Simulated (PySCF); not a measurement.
Al2(mu-Cl)2(OH)4 (Al2Cl2H4O4), SMILES [Al]([Cl])([OH])[OH].[Cl][Al]([OH])[OH] (of the two monomers; the molecule is their bridged dimer), neutral, multiplicity 1.

Geometry: B3LYP-D3(BJ)/def2-SVP. The isomer is the one that the SMILES or the coordinates give; other isomers of the formula were not compared. The values are those of a single conformer.

The numbers are results of B3LYP-D3(BJ)/def2-SVP (PySCF 2.14.0), not measurements.

Frequencies are harmonic and unscaled.

```tsv
mode	ν (cm⁻¹)	IR (km/mol)	moving atoms (share of kinetic energy)
1	20	0.9	O 61 %, Cl 31 %
2	57	0.0	H 38 %, O 35 %, Cl 26 %
3	62	101.5	O 76 %, H 23 %
4	142	0.0	O 67 %, Al 15 %, Cl 10 %
5	172	0.0	O 61 %, Al 30 %, H 9 %
6	172	90.1	H 42 %, O 38 %, Cl 19 %
7	177	0.0	H 75 %, Cl 13 %, Al 11 %
8	194	111.6	H 64 %, O 21 %, Cl 12 %
9	204	0.0	H 54 %, O 34 %, Cl 12 %
10	206	105.1	H 68 %, O 26 %
11	209	36.4	O 43 %, Cl 28 %, Al 17 %, H 12 %
12	215	29.7	O 55 %, Cl 23 %, H 13 %, Al 9 %
13	224	0.0	O 38 %, Al 35 %, Cl 19 %
14	259	0.0	Cl 41 %, O 26 %, Al 20 %, H 13 %
15	278	0.0	Cl 50 %, Al 33 %, H 17 %
16	349	140.7	Cl 44 %, Al 37 %, O 12 %
17	364	0.0	Cl 48 %, Al 31 %, O 14 %
18	440	311.9	Al 68 %, Cl 26 %
19	528	468.8	H 79 %, O 18 %
20	542	0.0	H 81 %, O 15 %
21	581	0.0	H 71 %, O 28 %
22	583	337.3	H 71 %, O 28 %
23	793	238.6	O 61 %, Al 26 %, H 13 %
24	811	0.0	O 60 %, Al 30 %, H 10 %
25	961	0.0	Al 49 %, O 44 %
26	967	226.8	Al 50 %, O 43 %
27	3931	227.3	H 94 %
28	3931	0.0	H 94 %
29	3948	204.1	H 94 %
30	3948	0.0	H 94 %
```
